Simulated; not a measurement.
Input (revPBE/def2-TZVPD):

Input:
```yaml
crystal:
  periodic: [false, false, false]
  atoms:
    - {symbol: C, position_ang: [1.96845865, -0.10294907, 0.01151639]}
    - {symbol: C, position_ang: [0.54514900, -0.46544654, -0.29445849]}
    - {symbol: O, position_ang: [0.21370753, -1.41894321, -0.95774381]}
    - {symbol: C, position_ang: [-0.54514900, 0.46544654, 0.29445849]}
    - {symbol: O, position_ang: [-0.21370753, 1.41894321, 0.95774381]}
    - {symbol: C, position_ang: [-1.96845865, 0.10294907, -0.01151639]}
    - {symbol: H, position_ang: [2.18186872, 0.90524642, -0.34909671]}
    - {symbol: H, position_ang: [2.63766789, -0.82349551, -0.45157470]}
    - {symbol: H, position_ang: [2.12208968, -0.07654720, 1.09213855]}
    - {symbol: H, position_ang: [-2.12208968, 0.07654720, -1.09213855]}
    - {symbol: H, position_ang: [-2.18186872, -0.90524642, 0.34909671]}
    - {symbol: H, position_ang: [-2.63766789, 0.82349551, 0.45157470]}
basis:
  gaussian:
    orbitals: def2-TZVPD
hamiltonian:
  xc: {name: revPBE}
output: {forces: true}
```

Output:

```
Functional definition: revPBE
integrals: 0.22 GiB planned
1370 factors; their error is unknown
mean field: 1.76 GiB planned
mean field evaluation 1: about -8326.7836 eV, gradient 8.3e1 eV
mean field evaluation 2: about -8306.1414 eV, gradient 1.3e2 eV
mean field evaluation 4: about -8340.4631 eV, gradient 8.7e0 eV
mean field evaluation 8: about -8340.6356 eV, gradient 1.9e-1 eV
mean field evaluation 16: about -8340.5908 eV, gradient 9.5e-3 eV
mean field -8340.59078101 eV, -306.5110577468 hartree, gradient 2.1e-5 eV, S^2 0.000000; 0 other end points of the search recorded, 0 dependent functions left out
the calculation of the forces begins
reference -8340.59085575 eV, -306.5110604932 hartree; 23, 23 occupied and 259, 259 virtual orbitals, 1370 factors
Total energy: -8340.59085575 eV, -306.5110604932 hartree
Atom 0 at     1.968459    -0.102949     0.011516 Å, force     0.038086    -0.026956    -0.016783 eV/Å
Atom 1 at     0.545149    -0.465447    -0.294458 Å, force     0.243194     0.562463     0.393246 eV/Å
Atom 2 at     0.213708    -1.418943    -0.957744 Å, force    -0.294201    -1.028404    -0.712769 eV/Å
Atom 3 at    -0.545149     0.465447     0.294458 Å, force    -0.243194    -0.562463    -0.393246 eV/Å
Atom 4 at    -0.213708     1.418943     0.957744 Å, force     0.294201     1.028404     0.712769 eV/Å
Atom 5 at    -1.968459     0.102949    -0.011516 Å, force    -0.038086     0.026956     0.016783 eV/Å
Atom 6 at     2.181869     0.905246    -0.349097 Å, force     0.086022     0.285670    -0.081685 eV/Å
Atom 7 at     2.637668    -0.823496    -0.451575 Å, force     0.203432    -0.191827    -0.122238 eV/Å
Atom 8 at     2.122090    -0.076547     1.092139 Å, force     0.070183     0.025545     0.300169 eV/Å
Atom 9 at    -2.122090     0.076547    -1.092139 Å, force    -0.070183    -0.025545    -0.300169 eV/Å
Atom 10 at    -2.181869    -0.905246     0.349097 Å, force    -0.086022    -0.285670     0.081685 eV/Å
Atom 11 at    -2.637668     0.823496     0.451575 Å, force    -0.203432     0.191827     0.122238 eV/Å
Dipole moment:     0.000000    -0.000000    -0.000000 e Å
```
